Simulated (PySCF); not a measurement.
Ligand exchange on a metal centre used in film growth or etching (Ti N(CH3)2-H). Gas-phase values, no solvent. One relaxed conformer stands for each flexible species; it need not be the lowest.

The numbers are results of TPSSh-D3(BJ)/def2-TZVP // TPSS-D3(BJ)/def2-SVP (PySCF), not measurements. All candidates: neutral, multiplicity 1. 

| Quantity | Result |
|---|---|
| HOMO–LUMO gap | 4.64 eV |
| LUMO | -3.59 eV |
| HOMO | -8.24 eV |

### Question
Which member has these values?
A) [Ti(H)4]
B) [Ti(N(CH3)2)3(H)]
C) [Ti(N(CH3)2)4]

### Answer
A, [Ti(H)4]. The others give [Ti(N(CH3)2)3(H)]: 4.41 eV, -1.16 eV, -5.57 eV; [Ti(N(CH3)2)4]: 4.10 eV, -1.01 eV, -5.11 eV
